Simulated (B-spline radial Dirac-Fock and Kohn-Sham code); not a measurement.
## What relativity does to the binding energies of Np⁴⁵⁺

System: Np⁴⁵⁺ in the configuration [Kr] 4d10 4f2.

Both columns are ΔSCF binding energies of the configuration average from a radial atomic solver: non-relativistic Hartree-Fock with a point nucleus, and Dirac-Fock with a finite nucleus and the Coulomb interaction alone, averaged over the two j levels with weights 2j+1.

```csv
shell,Hartree-Fock (eV),Dirac-Fock (eV),shift (eV),shift (%)
1s,105353.4,121470.5,+16117.12,+15.30
2s,20111.1,24578.8,+4467.62,+22.21
2p,19502.6,21055.4,+1552.75,+7.96
3s,6591.0,7775.3,+1184.28,+17.97
3p,6298.7,6765.8,+467.09,+7.42
3d,5762.7,5752.2,-10.56,-0.18
4s,2934.4,3319.4,+384.98,+13.12
4p,2796.3,2955.1,+158.79,+5.68
4d,2543.8,2554.3,+10.51,+0.41
4f,2244.0,2218.3,-25.68,-1.14
```

Relativity binds 1s, 2s, 2p, 3s, 3p, 4s, 4p, 4d more strongly, among those listed most of all 2s in relative terms, and 3d, 4f more weakly, because the contracted s and p shells screen the nucleus better.

Values without a named source are computed, but for edge energies of neutral atoms, which are taken from tables.
